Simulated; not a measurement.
Reactions of CH₈Ge₂ (`[CH3][GeH2][GeH3]`).

Calculated with an electronic-structure code (gas phase, PBE0-D4/def2-TZVP geometries, no zero-point term in ΔE). CBS: MP2 limit from def2 TZ/QZ plus the TZ coupled-cluster correction, frozen cores. This one scheme is used for every species, atoms too. DFT in def2-TZVPP. No spin–orbit coupling; open shells (•) take unrestricted orbitals. Spin–orbit coupling would lower the free atoms: a little for C; clearly for Ge. For Ga, Ge outer-core shells are correlated without core-valence functions, so the limit isn't a true one: a few kJ/mol of doubt a bond, and 10 to 20 or more in all where bonds break to atoms. Scalar relativity is left out up to krypton. Each species was taken in one conformer, which may not be the lowest.

| reaction | B2PLYP (eV) |
| --- | --- |
| `[CH3][GeH2][GeH3]` + H₂ → `[GeH3][GeH3]` + CH₄ | -0.47 |
| `[CH3][GeH2][GeH3]` + `OC=S` → `[CH3][GeH2][O]C=S` + GeH₄ | -0.14 |
| `[CH3][GeH2][GeH3]` → `[CH2]` (triplet) + `[GeH3][GeH3]` | 4.71 |
| `[CH3][GeH2][GeH3]` + H₂S → `[CH3][GeH2][SH]` + GeH₄ | -0.20 |
| `[CH3][GeH2][GeH3]` + `C[SiH](O)[GaH2]` → `C[SiH]([GaH2])[GeH2][GeH3]` + CH₃OH | 1.42 |
| `[CH3][GeH2][GeH3]` → C• + 2 Ge• + 8 H• | 33.74 |
| `[CH3][GeH2][GeH3]` → GeH₄ + `[CH3][GeH]` | 1.92 |

Problem. Give the CCSD(T)/CBS values in the same order. (An estimate is asked.)

Solution. Computed: -0.39, -0.09, 4.83, -0.17, 1.37, 34.37, 2.03 eV.

Largest T1 diagnostic: 0.018, for `OC=S`.

Wall-clock times of runs on species here: PBE0-D4/def2-TZVP vibrational analysis (13 runs), 0.15 s to 4.6 min each. They ran on 2 to 4 threads of various AMD EPYC, Arm Neoverse and Intel Xeon processors (where recorded), plus one NVIDIA H100 GPU for one of the runs. Some shared hosts and GPUs; development build.
